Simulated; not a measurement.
Geometry (Å), basis STO-3G:
```xyz
3

O     -1.43585     0.23764     0.24271
Si    -0.01479    -0.17250    -0.24750
O      1.46173     0.06423     0.19041
```

Output of a run of the program:

```
WARN dft: RAYON_NUM_THREADS=1 ignored (pool sized by the plan → 1); use --threads N
Functional definition: PBE0
integrals: 0.01 GiB planned
235 factors; integrals over basis functions are off by at most 2.3e-5 eV
mean field: 0.08 GiB planned
mean field evaluation 1: about -11807.5790 eV, gradient 1.5e1 eV
mean field evaluation 2: about -11805.2449 eV, gradient 2.4e1 eV
mean field evaluation 4: about -11809.2868 eV, gradient 7.5e-2 eV
mean field evaluation 8: about -11809.2952 eV, gradient 6.4e-3 eV
mean field -11809.29520533 eV, -433.9835941682 hartree, gradient 1.6e-5 eV, S^2 0.754485; 0 other end points of the search recorded, 0 dependent functions left out
reference -11809.29521318 eV, -433.9835944565 hartree; 16, 15 occupied and 3, 4 virtual orbitals, 235 factors
Total energy: -11809.29521318 eV, -433.9835944565 hartree
```

Q: Write an input that produces this run.

A: Several could match; the one computed here: 
Input:
```yaml
crystal:
  periodic: [false, false, false]
  atoms:
    - {symbol: O, position_ang: [-1.43584932, 0.23764025, 0.24271083]}
    - {symbol: Si, position_ang: [-0.01479057, -0.17249850, -0.24749786]}
    - {symbol: O, position_ang: [1.46173281, 0.06423212, 0.19041042]}
basis:
  gaussian:
    orbitals: STO-3G
hamiltonian:
  xc: {name: PBE0}
total_charge: -1
magnetization: {spin_polarized: true, initial_magnetization: 1}
```
